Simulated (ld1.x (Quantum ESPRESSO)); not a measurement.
## Building the PAW potential for germanium (Ge) (PBE, scalar-relativistic).

* Element: germanium (Ge)
* Generator: ld1.x (Quantum ESPRESSO) 7.5
* Type: PAW
* Functional: PBE
* Relativity: scalar-relativistic
* Frozen core: [Ne] 3s2
* Valence charge: 20
* Reference configuration: 3p6 3d10 4s2 4p0 (charge +2)
* Partial waves: 4s (bound): rcut 1.40, rcutus 1.65 bohr; 4s channel at -1.35 Ry: rcut 1.40, rcutus 1.65 bohr; 3p (bound): rcut 0.90, rcutus 1.00 bohr; 4p (bound, empty): rcut 0.90, rcutus 1.00 bohr; 3d (bound): rcut 0.45, rcutus 0.60 bohr; 3d channel at -3.05 Ry: rcut 0.45, rcutus 0.60 bohr
* Local potential: all-electron potential smoothed inside 0.70 bohr (lloc = -1)
* Core correction: Bessel-smoothed model core inside 0.40 bohr
* Augmentation charge: BESSEL, radius 0.50 bohr

All-electron outer shells of the reference configuration (PBE, scalar-relativistic, ld1.x):

| shell | level (eV) | outermost node (bohr) | outermost maximum (bohr) |
| --- | --- | --- | --- |
| 3s | -188.44 | 0.26 | 0.54 |
| 3p | -135.57 | 0.23 | 0.54 |
| 3d | -49.19 | – | 0.50 |
| 4s | -29.25 | 0.77 | 1.66 |
| 4p | -19.81 | 0.81 | 1.98 |

Calculated quality:

| Item | Value |
| --- | --- |
| Ghost test | ghost state, extra bound levels that the all-electron valence spectrum of the same l lacks: s at -926.6 eV (p not tested); a true bound ghost makes a file unfit for plane-wave use (spherical-Bessel basis up to 400 Ry, 20 bohr box) |
| Largest excitation error | +114 meV (all-electron minus pseudo) for 3p6 3d10 4s1 4p2, out of 7 test configurations |
| Lowest eigenvalue of the overlap operator | -0.28 (p channel); it is negative, so in a basis up to 400 Ry S is not positive definite and the file is unfit for use |

Note: ghost state, extra bound levels that the all-electron valence spectrum of the same l lacks: s at -926.6 eV (p not tested). A true bound ghost makes a file unfit for plane-wave use. Its overlap operator is not positive definite in a basis up to 400 Ry (lowest eigenvalue p -0.28), so the file is unfit for use: the generalised eigenproblem breaks down once the basis is large enough, and its test numbers describe a broken file.

Generation and tests took about 1.9 s on one core of a shared server CPU.
